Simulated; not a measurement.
The moscovium ion Mc7+ is in [Rn] 5f14 6d8. All-electron calculation, scalar-relativistic Kohn-Sham, PBE, spin-polarised, spherical densities, finite nucleus; Fermi nuclear charge, rms radius of each element as measured or else 0.836 A^(1/3) + 0.57 fm. Program: a radial shooting solver on a logarithmic mesh with Libxc functionals. Open shells are filled with parallel spins first. One electron is removed from 5f, 6d, 6s, 6p in turn, with full relaxation. Which removal costs least, and what does each cost?

Answer. 6d 110.13 eV; 6p 179.59 eV; 5f 212.09 eV; 6s 273.16 eV. The 6d electron leaves first.

Run times: 5 timed runs behind this took 0.28 to 0.29 s of wall time each (median 0.28 s), on one thread (processor not recorded).
